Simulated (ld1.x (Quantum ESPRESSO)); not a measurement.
LDA (PZ) ultrasoft dataset for U (Z = 92), fully relativistic all-electron reference.

U (Z = 92), ultrasoft, made with ld1.x (Quantum ESPRESSO) 7.5 (LDA (PZ), fully relativistic). Core [Rn], reference 5f3 6d1 7s2 7p0. Waves: 7s (bound): rcut 2.40, rcutus 3.15 bohr; 7s channel at 3.35 Ry: rcut 2.40, rcutus 3.15 bohr; 7p (bound, empty): rcut 3.60, rcutus 4.45 bohr; 7p channel at 1.65 Ry: rcut 3.60, rcutus 4.45 bohr; 6d (bound): rcut 3.80, rcutus 4.45 bohr; 6d channel at 4.45 Ry: rcut 3.80, rcutus 4.45 bohr; 5f (bound): rcut 0.40, rcutus 0.45 bohr; 5f channel at 0.85 Ry: rcut 0.40, rcutus 0.45 bohr. Local part: all-electron potential smoothed inside 4.10 bohr (lloc = -2). Core correction: a·sin(br)/r model core inside 0.30 bohr. Augmentation charge: PSQ, inside the norm-conserving radii.

Open shells are filled in proportion to 2j + 1 (rel_dist='average').

All-electron outer shells of the reference configuration (LDA (PZ), scalar-relativistic, ld1.x):

```csv
shell,level (eV),outermost node (bohr),outermost maximum (bohr)
6s,-48.09,0.78,1.35
6p,-23.37,0.89,1.61
7s,-4.40,1.75,3.46
5f,-3.48,0.44,1.07
6d,-2.47,1.07,2.41
7p,-1.22,2.22,4.97
```

Task: Does this generation succeed?

Result: No. ld1.x (Quantum ESPRESSO) 7.5 stopped with "find_q: too many iterations": no Bessel wave vectors were found that match the logarithmic derivative at the chosen radius.

The calculation behind this lasted 0.21 s of wall time on one thread (processor not recorded).
